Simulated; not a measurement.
Reactions of C$_{2}$H$_{8}$Ge (`[CH3][GeH2][CH3]`).

Isolated molecules relaxed with PBE0-D4/def2-TZVP; ΔE leaves out vibrations. CBS: MP2 limit from def2 TZ/QZ plus the TZ coupled-cluster correction, frozen cores. This one scheme is used for every species, atoms too. Open shells (•) are unrestricted, without spin–orbit coupling. Spin–orbit coupling would lower the free atoms: a little for Cl, F. def2 core potentials past Kr. Bonds to Ge, I are less sure, by a few kJ/mol each and by 10 to 20 or more in all where they break to atoms, as the def2 sets lack core-valence functions. Scalar relativity is left out up to krypton. Each species was taken in one conformer, which may not be the lowest.

Problem. Order these by ΔE at CCSD(T)/CBS, lowest first. (An estimate is asked.)
A. `[CH3][GeH2][CH3]` + H₂ → `[CH3][GeH3]` + CH₄
B. `[CH3][GeH2][CH3]` + `CC(O)S` → `COC(C)S` + `[CH3][GeH3]`
C. `[CH3][GeH2][CH3]` + `C[SiH](O)[SiH3]` → `CO[SiH](C)[SiH3]` + `[CH3][GeH3]`
D. `[CH3][GeH2][CH3]` + F• → `[CH3][GeH][CH3]`• + H–F
E. `[CH3][GeH2][CH3]` + F• → `[CH2][GeH2][CH3]`• + H–F
F. `[CH3][GeH2][CH3]` + `BO` → `B[O][GeH2][CH3]` + CH₄
G. `[CH3][GeH2][CH3]` + HI → `[CH3][GeH2][I]` + CH₄
H. `[CH3][GeH2][CH3]` + Cl• → `[CH2][GeH2][CH3]`• + HCl

Solution. D (-210.6 kJ/mol), E (-134.5 kJ/mol), G (-110.7 kJ/mol), F (-48.2 kJ/mol), A (-36.4 kJ/mol), H (+10.9 kJ/mol), B (+59.1 kJ/mol), C (+85.7 kJ/mol).

Largest T1 diagnostic: 0.014, for `BO`.

Wall times of runs on species here (2 to 15 atoms): PBE0-D4/def2-TZVP relaxation (16 runs), 0.15 to 46 s each on 2 to 4 threads, plus one NVIDIA H100 GPU for one of the runs; PBE0-D4/def2-TZVP vibrational analysis (14 runs), 0.15 s to 4.2 min each on 2 to 4 threads. They ran on various AMD EPYC, Arm Neoverse and Intel Xeon processors (where recorded). Some hosts and some GPUs were shared with other jobs. The program was a development build.
